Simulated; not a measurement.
Rn II, 85 electrons, occupied as [Xe] 4f14 5d10 6s1 6p6 (not the ground configuration). All-electron calculation, scalar-relativistic Kohn-Sham, PBEsol, spin-polarised, spherical densities, point nucleus; open shells are filled with parallel spins first (spin-orbit coupling, left out, can overturn this in heavy ions). Program: a radial shooting solver on a logarithmic mesh with Libxc functionals.

Unscreened Slater integrals over Kohn-Sham orbitals (hartree). They are taken over the spin-up orbitals.

integral      value
F0(6p,6p)   0.39186
F2(6p,6p)   0.21322
F0(6p,6s)   0.43231
G1(6p,6s)   0.26696
F0(6p,5d)   0.48198
F2(6p,5d)   0.15427
G1(6p,5d)  0.051828
G3(6p,5d)  0.046636
F0(6p,5p)   0.49358
F2(6p,5p)   0.12461
G0(6p,5p)  0.021035
G2(6p,5p)  0.028724
F0(6s,6s)   0.49476
F0(6s,5d)   0.58479
G2(6s,5d)   0.11109
F0(6s,5p)   0.60522
G1(6s,5p)  0.049510
F0(5d,5d)   0.83860
F2(5d,5d)   0.44275
F4(5d,5d)   0.29877
F0(5d,5p)   0.91845
F2(5d,5p)   0.47352
G1(5d,5p)   0.58433
G3(5d,5p)   0.36628
F0(5p,5p)    1.0319
F2(5p,5p)   0.55730

The calculation behind this took 0.47 s of wall time on one thread (processor not recorded).
